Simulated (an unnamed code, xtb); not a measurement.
Two structures of CH5GaSi2

Structure X: a singlet given by its coordinates. Structure Y: a singlet given by its coordinates. Both are isolated molecules in the gas phase, relaxed with r2SCAN-D4/def2-SVP.

X (Å):

```yaml
atoms:
  - { symbol: C, position_ang: [-0.0272, 1.8117, 1.1680] }
  - { symbol: Ga, position_ang: [-1.8351, -0.0401, 1.5952] }
  - { symbol: Si, position_ang: [-0.2822, 1.5023, 2.9283] }
  - { symbol: Si, position_ang: [-0.0686, 0.5828, -0.1540] }
  - { symbol: H, position_ang: [-0.6371, 2.6828, 3.7629] }
  - { symbol: H, position_ang: [0.6643, 0.5787, 3.6216] }
  - { symbol: H, position_ang: [-0.5686, 2.7259, 0.8577] }
  - { symbol: H, position_ang: [-0.2701, 1.1024, -1.5344] }
  - { symbol: H, position_ang: [0.9225, -0.5330, -0.1046] }
```

Close contacts (Å): C1–Si3 1.81, C1–Si4 1.81, Ga2–Si3 2.56, Ga2–Si4 2.56, C1–H7 1.11, Si3–H5 1.49, Si3–H6 1.49, Si4–H8 1.49, Si4–H9 1.49.

Y (Å):

```
atom    x (Å)    y (Å)    z (Å)
   C   0.7904   1.3620   2.3029
  Ga  -1.4481   0.6274   0.1304
  Si  -1.1117   1.0289   2.4898
  Si   0.4892   1.8939   0.5127
   H   1.4183   0.4700   2.4242
   H   1.1310   2.1722   2.9656
   H  -0.9934  -0.3874   1.6155
   H  -2.4538  -0.1090  -0.7832
   H   0.1133   3.3566   0.5468
```

Close contacts (Å): C1–Si3 1.94, C1–Si4 1.89, Ga2–Si3 2.42, Ga2–Si4 2.35, C1–H5 1.10, C1–H6 1.10, Ga2–H7 1.86, Ga2–H8 1.55, Si3–H7 1.67, Si4–H9 1.51.

Question: Which of the two would you expect CCSD(T)/def2-SVP + ΔMP2/def2-TZVPP electronic energies to favour?

Answer: Structure Y; the calculation gives E(Y) − E(X) = −1.12 kcal/mol.

The same difference at several levels:

| level | geometry | E(Y) − E(X) (kcal/mol) | departure from the last row (kcal/mol) | job, with rough time for the two |
| --- | --- | --- | --- | --- |
| r2SCAN-D4/def2-SVP | r2SCAN-D4/def2-SVP | −1.53 | −0.41 | optimisation, 22 s |
| HF/def2-SVP | r2SCAN-D4/def2-SVP | +6.27 | +7.39 | part of the CCSD(T) run |
| MP2/def2-SVP | r2SCAN-D4/def2-SVP | −1.36 | −0.23 | part of the CCSD(T) run |
| CCSD(T)/def2-SVP | r2SCAN-D4/def2-SVP | −1.30 | −0.18 | single point |
| CCSD(T)/def2-SVP + ΔMP2/def2-TZVPP | r2SCAN-D4/def2-SVP | −1.12 |  | single point, 23 s |

HF/def2-SVP puts the two in the other order. The largest departure from CCSD(T)/def2-SVP + ΔMP2/def2-TZVPP is that of HF/def2-SVP, 7.39 kcal/mol. Levels run at GFN2-xTB geometries aren't shown. The last row adds to CCSD(T) the change of the MP2 difference between the two basis sets, here +0.18 kcal/mol.

With harmonic frequencies from r2SCAN-D4/def2-SVP (ideal gas, rigid rotor, one conformer each, 298.15 K, 1 atm): on the last row, ΔE + ΔZPE = +0.09, ΔH = −0.25, ΔG = +0.52 kcal/mol. The free energy reverses the electronic order.

The correlated steps freeze 20 core orbitals; the filled d shell of Ga is correlated, in a basis made for valence electrons. Mirror images aren't counted in ΔG. Programs: unnamed code; the last row on 2 threads of Intel(R) Xeon(R) Platinum 8488C (Sapphire Rapids) on a shared host.

Run times: 12 timed runs behind this (inputs of 9 atoms) took 0.19 to 77 s of wall time each (median 5.9 s), on 2 threads of Intel Xeon Platinum 8488C (Sapphire Rapids). The machines were shared, and the unnamed code was a development build.
